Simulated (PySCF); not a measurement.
# NMR parameters of Zr(C5H4I)Cl3

Zr(C5H4I)Cl3, C5H4Cl3IZr.

Cartesian coordinates in Å; atom numbers follow the order of the lines, from 1:
```xyz
14

Zr    0.085    0.033   -1.354
C     0.503   -0.964    0.892
I     1.556   -2.752    0.986
C    -0.905   -0.842    0.770
C    -1.205    0.540    0.721
C     0.010    1.263    0.817
C     1.072    0.334    0.924
H    -1.613   -1.665    0.708
H    -2.198    0.974    0.606
H     0.113    2.347    0.789
H     2.134    0.563    1.000
Cl    2.317    0.058   -2.099
Cl   -0.936    1.891   -2.365
Cl   -0.954   -1.824   -2.351
```

GIAO calculations in PySCF 2.14 on the PBE0-D3(BJ)/def2-SVP structure: isolated species, scalar relativity only through the core potential, equivalent atoms averaged; basis pcSseg-1 (def2-TZVP on I, def2-TZVP on Zr).

Problem. Give the isotropic shieldings (ppm) with KT2, PBE0.

Solution. 
| atoms | environment | KT2 | PBE0 |
| --- | --- | --- | --- |
| Cl12/Cl13/Cl14 | chlorine bonded to Zr | 437 | 472 |
| C4/C7 | carbon bonded to 2 C, Zr, H | 64.5 | 56.4 |
| C5/C6 | carbon bonded to 2 C, Zr, H | 70.4 | 62.4 |
| C2 | carbon bonded to 2 C, I, Zr | 72.7 | 65.5 |
| H8/H11 | hydrogen on a carbon bonded to 2 C, Zr | 24.61 | 24.46 |
| H9/H10 | hydrogen on a carbon bonded to 2 C, Zr | 24.73 | 24.65 |
| HOMO–LUMO gap (eV) | – | 3.38 | 5.25 |

Problem. And the chemical shifts, against references computed in the same way?

Solution. 
```csv
atoms,"nucleus, reference",KT2,PBE0
Cl12/Cl13/Cl14,"35Cl, HCl",506,471
C4/C7,"13C, TMS",118.7,128.0
C5/C6,"13C, TMS",112.8,122.1
C2,"13C, TMS",110.5,118.9
H8/H11,"1H, TMS",6.56,6.81
H9/H10,"1H, TMS",6.45,6.62
```

Problem. Which part of the shielding of Cl12/Cl13/Cl14 depends on the functional?

Solution. Diamagnetic: KT2 1151, PBE0 1149 ppm; paramagnetic: KT2 -714, PBE0 -677 ppm. The diamagnetic part, set mainly by inner electrons, hardly moves; the paramagnetic part goes with low-lying magnetically allowed excitations and carries the spread.

I, Zr is described by an effective core potential, so it has no shielding of its own here; spin–orbit effects on the atoms bonded to it, which can be large, are absent, and the values of these neighbours are rough. The averaged Cl atoms aren't alike in the static structure (σ from 404 to 453 ppm); the average presumes fast exchange among these sites.

Cost: two timed runs behind this (inputs of 14 atoms) needed 1.8 min of wall time each, on one thread of Arm Neoverse V1. The hosts were shared with other jobs, which can slow a run.
